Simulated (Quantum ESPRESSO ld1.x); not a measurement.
Spin polarisation of the 7s1 shell in the nobelium ion No+. Start: [Rn] 5f14 7s(up 0.5, down 0.5); electrons of 7s are moved from spin down to spin up, other shells keep equal spins. All-electron calculation, scalar-relativistic Kohn-Sham, LDA (Slater exchange, VWN5 correlation), spin-polarised, spherical densities, point nucleus. Program: ld1.x of Quantum ESPRESSO 7.5.

moment (Bohr magnetons)	E - E(0) (eV)	e(7s up) (eV)	e(7s down) (eV)	5f down minus up (eV)
0	0.000	-10.115	-10.115	0.000
0.25	-0.012	-10.204	-10.016	0.012
0.5	-0.047	-10.286	-9.906	0.024
0.75	-0.107	-10.360	-9.787	0.036
1	-0.190	-10.423	-9.668	0.049

At moment 1 the spin-polarisation energy is -0.190 eV and the 7s exchange splitting 0.755 eV, that is 0.755 eV per Bohr magneton; E = -I m^2/4 would give I = 0.759 eV.

Cost: 5 timed runs behind this took 1.8 to 2.2 s of wall time each (median 2.1 s), on one thread (processor not recorded).
